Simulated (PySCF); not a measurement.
A TDDFT job was run through a driver script with this input:

```
{"job": {"kind": "uv", "xc": "PBE0", "basis": "def2-SVPD", "ip": false, "nstates": 15}, "charge": 0, "multiplicity": 1}
Cr    -1.283714    -0.001273     0.335262
C     -2.090810    -0.666593     2.223867
C     -2.050261     0.759432     2.203875
C     -0.694058     1.156203     2.082272
C      0.106572    -0.019082     2.032142
C     -0.759997    -1.144024     2.115551
H     -2.985411    -1.281100     2.311668
H     -2.908043     1.426824     2.271802
H     -0.328639     2.181146     2.040685
H      1.194225    -0.051190     2.004085
H     -0.452278    -2.188443     2.103684
Sn     1.127669    -0.009109    -0.941305
C      2.225064    -1.781762    -0.367947
C      0.901093     0.005579    -3.083644
C      2.229612     1.751291    -0.339748
H      3.205520    -1.782708    -0.866704
H      1.666503    -2.675233    -0.680661
H      2.383843    -1.822009     0.719119
H      0.359661    -0.894896    -3.406453
H      0.334438     0.895231    -3.392511
H      1.886606     0.023180    -3.571405
H      1.677854     2.650092    -0.649516
H      2.378667     1.780595     0.749195
H      3.214511     1.752917    -0.829730
C     -1.135691     1.485748    -0.705715
O     -1.111699     2.471672    -1.309043
C     -2.963543    -0.008182    -0.348680
O     -4.037458    -0.011096    -0.761384
C     -1.130513    -1.504729    -0.681611
O     -1.103233    -2.499552    -1.270421
```

The program printed, after the SCF cycles:

```
converged SCF energy = -1910.5795310156

Static polarisability (au): isotropic 198.800, principal 188.242 191.357 216.801

Singlet excitations
state   eV       nm        f      main configurations
  1   3.6499    339.7   0.00326   H->L 0.76
  2   3.8138    325.1   0.00295   H-1->L 0.64, H->L+2 0.10
  3   3.9853    311.1   0.00013   H->L+1 0.31, H-1->L 0.23, H->L+2 0.22
  4   4.1242    300.6   0.00404   H-1->L+1 0.57, H-1->L+2 0.19
  5   4.3305    286.3   0.00098   H->L+2 0.45, H->L+5 0.14, H->L+1 0.13
  6   4.4847    276.5   0.04220   H-2->L 0.52, H-1->L+1 0.21
  7   4.5978    269.7   0.00003   H-2->L+1 0.49, H-2->L+2 0.33
  8   4.6470    266.8   0.00030   H-1->L+3 0.52, H->L+1 0.14, H->L+2 0.08
  9   4.6820    264.8   0.00421   H-1->L+2 0.46, H->L+3 0.22, H-1->L+1 0.10
 10   4.7661    260.1   0.00138   H-2->L+2 0.35, H->L+5 0.25, H-2->L+1 0.23
 11   4.8877    253.7   0.02304   H-1->L+5 0.37, H->L+3 0.22, H-2->L 0.12
 12   5.0421    245.9   0.00025   H-2->L+3 0.29, H-1->L+5 0.17, H->L+8 0.11
 13   5.1166    242.3   0.00175   H-1->L+8 0.55, H-1->L+11 0.19
 14   5.2628    235.6   0.00295   H-2->L+5 0.63, H-1->L+9 0.09
 15   5.2745    235.1   0.00216   H-2->L+3 0.38, H->L+8 0.10, H->L+6 0.09

Triplet excitations (Tamm-Dancoff, eV): 3.2031 3.3309 3.4803 3.5318
```

The calculation used TDDFT PBE0/def2-SVPD, vertical, gas phase, core orbitals frozen in the response, def2 core potentials past Kr in PySCF 2.14.0, density-fitted response routines. Geometry: PBE0-D3(BJ)/def2-SVP; no solvent, vibrations or thermal averaging. Atoms past krypton carry effective core potentials; spin–orbit coupling is left out.

**Question.** What share of the summed oscillator strength falls to the strongest level in this window?

**Answer.** State 6 at 276 nm: 0.0422 of 0.0896, or 47%.

**Question.** What is the gap between the lowest singlet and the lowest triplet?

**Answer.** 3.6499 − 3.2031 = 0.4468 eV (full response against Tamm–Dancoff).

**Question.** Give the mean polarisability in Å³.

**Answer.** 198.80 au × 0.148185 = 29.46 Å³.

**Question.** How much of the mean polarisability do the listed states account for?

**Answer.** The sum over states Σ f/ΔE² (ΔE in hartree) gives 3.21 au, 2% of the total; the rest comes from higher roots of the same response equations.

**Question.** What transition dipole goes with state 6?

**Answer.** |μ|² = 3f / (2ΔE) = 3 × 0.0422 / (2 × 0.1648) = 0.384 au, so |μ| = 1.58 D.

**Question.** Which species is it?

**Answer.** CrCp(SnMe3)(CO)3, `[CH3][Sn]([CH3])([CH3])[Cr+]1234(<-[C-]#[O+])(<-[C-]#[O+])(<-[C-]#[O+])<-[cH]5[cH]->1[cH]->2[cH-]->3[cH]->45` (C11H14CrO3Sn).

H and L stand for HOMO and LUMO.

Time: 7.0 min wall, 15 min CPU (with the writing of density and orbital grids); peak memory 4.2 GiB. Hardware: an Intel Xeon Platinum 8259CL at 2.50 GHz with 2 threads, shared host with 96 logical CPUs at a one-minute load of 31.
